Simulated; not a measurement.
Cost and result up the ladder for trans-FeCl2(NCMe)4 (C₈H₁₂Cl₂FeN₄) (27 atoms). The state is a quintet with charge 0. Geometry: PBE-D4/def2-SVP.

```xyz
27

C     3.260   -0.018    0.560
C     4.689   -0.004    0.829
C    -3.256    0.020   -0.562
C    -4.689    0.028   -0.809
C     0.285    2.862   -1.624
C     0.395    4.127   -2.332
C    -0.283   -2.878    1.610
C    -0.402   -4.136    2.329
Cl   -0.312    1.144    1.986
Cl    0.320   -1.166   -2.011
Fe    0.004   -0.012   -0.013
N     2.112   -0.028    0.343
N    -2.104    0.011   -0.363
N     0.194    1.846   -1.055
N    -0.186   -1.867    1.032
H     4.975    0.932    1.350
H     5.261   -0.070   -0.118
H     4.975   -0.863    1.471
H    -5.245   -0.155    0.132
H    -4.958   -0.762   -1.539
H    -5.009    1.008   -1.219
H    -0.170    4.918   -1.798
H    -0.013    4.033   -3.358
H     1.456    4.443   -2.405
H    -0.274   -3.969    3.418
H     0.373   -4.852    1.988
H    -1.398   -4.592    2.159
```

The program on 2 threads of AMD EPYC 7R13 on a shared host and a share (18 GiB) of an NVIDIA H100 80GB HBM3. Times are rough, and most runs start from the orbitals of an earlier one. PBE0-D4/def2-TZVP serves as the yardstick here, not as an exact answer. Differences are given only for rows in sets of like size (and for xTB, whose basis is part of the method), since another set adds its own error. Binding counts from free atoms at the same level (C triplet, Cl doublet, Fe quintet, N quartet, H doublet; other spins of the atoms weren't run), without zero-point energy or a counterpoise term.

Correlated methods freeze 27 core orbitals; core or outer-core shells of Fe are correlated, in sets that lack core-valence functions. Single mean-field runs in def2-TZVP are fitted with def2-universal-jkfit. No other spin state of charge 0 was run. Another isomer (quintet) lies 0.72 eV lower at PBE0-D4/def2-TZVP; other spin states weren't run for this one.

Correlated methods converge slowly with the basis.

```json
{"level": "PBE-D4/def2-TZVP (with forces)", "functions": "563", "binding energy per atom (eV)": "4.49", "difference from PBE0-D4/def2-TZVP (eV)": "0.13"}
{"level": "MP2/def2-TZVP", "functions": "563", "binding energy per atom (eV)": "4.29", "difference from PBE0-D4/def2-TZVP (eV)": "-0.07"}
{"level": "PBE-D4/def2-SVP", "functions": "295", "binding energy per atom (eV)": "4.55", "difference from PBE0-D4/def2-TZVP (eV)": "–"}
{"level": "r2SCAN-D4/def2-TZVP", "functions": "563", "binding energy per atom (eV)": "4.34", "difference from PBE0-D4/def2-TZVP (eV)": "-0.02"}
{"level": "PBE0-D4/def2-TZVP", "functions": "563", "binding energy per atom (eV)": "4.36", "difference from PBE0-D4/def2-TZVP (eV)": "0.00"}
{"level": "PBE0-D4/def2-SVP", "functions": "295", "binding energy per atom (eV)": "4.40", "difference from PBE0-D4/def2-TZVP (eV)": "–"}
{"level": "LDA (SPW92)/def2-TZVP", "functions": "563", "binding energy per atom (eV)": "5.01", "difference from PBE0-D4/def2-TZVP (eV)": "0.65"}
```

Question: Estimate how long each takes.

Answer: PBE-D4/def2-SVP 2.8 s; LDA (SPW92)/def2-TZVP 3.2 s; PBE0-D4/def2-SVP 3.7 s; PBE0-D4/def2-TZVP 4 s; PBE-D4/def2-TZVP (with forces) 4.3 s; r2SCAN-D4/def2-TZVP 4.9 s; MP2/def2-TZVP 6 s. On shared hardware such times vary by a factor of up to 3.
